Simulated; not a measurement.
Polarisability of neutral neptunium, [Rn] 5f4 6d1 7s2, at imaginary frequency. All-electron calculation, scalar-relativistic Kohn-Sham, LB94 model potential, spin-unpolarised, spherical densities, finite nucleus; Fermi nuclear charge, rms radius 5.7436 fm. Program: a radial shooting solver on a logarithmic mesh with Libxc functionals. Response by self-consistent Sternheimer equations with the Hartree and adiabatic LDA kernel, the relativistic mass of each level held fixed and spin-orbit coupling left out.

| w (hartree) | alpha1(iw) (bohr^3) |
|---|---|
| 0.00266 | 108.7 |
| 0.0143 | 107.8 |
| 0.0360 | 103.2 |
| 0.0697 | 91.32 |
| 0.118 | 72.45 |
| 0.186 | 51.50 |
| 0.280 | 34.05 |
| 0.413 | 21.92 |
| 0.605 | 14.08 |
| 0.892 | 8.954 |
| 1.35 | 5.438 |
| 2.12 | 3.008 |
| 3.59 | 1.435 |
| 6.94 | 0.5259 |
| 17.5 | 0.1164 |

Static values: alpha1 = 108.8 bohr^3 (16.12 angstrom^3; uncoupled 207.5). Recommended static value: 151 bohr^3 (Schwerdtfeger and Nagle, 2023 table).

Beside tabulated values, note that spin-unpolarised runs miss the spin-polarisation part of the exchange energy of open shells.

Run time: the calculation behind this took 2.5 s on one thread (processor not recorded).
